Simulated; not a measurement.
Spin polarisation of the 5f10 shell in the californium ion Cf+. Start: [Rn] 5f(up 5, down 5) 7s(up 0.5, down 0.5); electrons of 5f are moved from spin down to spin up, other shells keep equal spins. Calculated with a radial shooting solver on a logarithmic mesh with Libxc functionals: scalar-relativistic Kohn-Sham, LDA (Slater exchange, Perdew-Wang correlation), spin-polarised, spherical densities, finite nucleus; Fermi nuclear charge, rms radius of each element as measured or else 0.836 A^(1/3) + 0.57 fm.

moment (Bohr magnetons),E - E(0) (eV),e(5f up) (eV),e(5f down) (eV),7s down minus up (eV),6p down minus up (eV)
0,0.000,-10.946,-10.946,0.000,0.000
1,-0.129,-11.196,-10.679,0.059,0.349
2,-0.517,-11.429,-10.395,0.119,0.699
3,-1.163,-11.644,-10.093,0.179,1.050
4,-2.069,-11.841,-9.772,0.240,1.403

At moment 4 the spin-polarisation energy is -2.069 eV and the 5f exchange splitting 2.069 eV, that is 0.517 eV per Bohr magneton; E = -I m^2/4 would give I = 0.517 eV.

Run times: 5 timed runs behind this took 0.35 to 0.37 s of wall time each (median 0.36 s), on one thread (processor not recorded).
